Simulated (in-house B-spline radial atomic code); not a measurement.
**Binding energies in the mendelevium ion Md⁷⁺**

NIST's tabulated ground configuration is [Rn] 5f8; each binding energy is the energy of the ion with one electron taken from that subshell, relaxed, less that of the parent. Level of theory: Dirac-Hartree-Fock, average of configuration, Fermi nucleus of rms radius 5.89206 fm; calculated with a radial B-spline atomic code at the basis-set limit. Energies include first-order Breit, QED and recoil terms.

```csv
subshell,X-ray name,binding energy (eV),-ε (eV),relaxation (eV)
1s,K,145645,146785.3,112.3
2s,L1,28522.7,28739.7,66.1
2p1/2,L2,27563.2,27789.2,72.8
2p3/2,L3,21481.2,21625.6,64.5
3s,M1,7574.1,7644.0,37.1
3p1/2,M2,7136.4,7208.0,39.0
3p3/2,M3,5690.1,5740.8,34.4
3d3/2,M4,5018.9,5069.3,38.5
4p1/2,N2,1953.1,1978.5,17.4
4p3/2,N3,1555.2,1573.7,15.0
4d3/2,N4,1236.3,1253.8,15.5
4d5/2,N5,1166,1182.0,14.8
5s,O1,599.6,608.1,6.4
5p1/2,O2,512.9,520.8,6.1
5p3/2,O3,409.4,415.0,4.9
5d3/2,O4,279.4,283.9,4.3
5d5/2,O5,263.6,267.6,4.0
6s,P1,173.2,174.8,1.0
6p1/2,P2,141.5,142.8,0.9
6p3/2,P3,119,119.7,0.6
5f,-,118.5,120.8,2.5
```

Relaxation = -ε minus the binding energy without Breit, QED and recoil terms.

Emission lines follow as differences of binding energies, with λ = 12398.42 eV·Å / E:

| line | holes | energy (eV) | wavelength (Å) |
| --- | --- | --- | --- |
| K-L3 | 1s → 2p3/2 | 124163.8 | 0.099855 |
| K-L2 | 1s → 2p1/2 | 118081.8 | 0.105 |
| K-M3 | 1s → 3p3/2 | 139954.9 | 0.088589 |
| L2-M4 | 2p1/2 → 3d3/2 | 22544.3 | 0.54996 |
| L1-M3 | 2s → 3p3/2 | 22832.6 | 0.54301 |
| L3-M1 | 2p3/2 → 3s | 13907.1 | 0.89152 |
| L2-N4 | 2p1/2 → 4d3/2 | 26326.9 | 0.47094 |

What screening constant σ does Moseley's law, E = (3/4)·13.6057 eV·(Z - σ)², need for K-L3?

σ = -9.31.

Moseley's non-relativistic formula needs a falling, then negative, screening constant for heavy elements, because relativity binds the 1s electron more strongly than the formula allows.

What does it cost to remove both a 6p3/2 and a 6p1/2 electron?

276.47 eV, which is 16.05 eV more than the two single binding energies together.

What does it cost to remove both a 3s and a 6p3/2 electron?

7711.8 eV, which is 18.72 eV more than the two single binding energies together.

Cost: 39 timed runs behind this needed 2.3 to 2.8 s of wall time each (median 2.4 s), on one thread (processor not recorded).
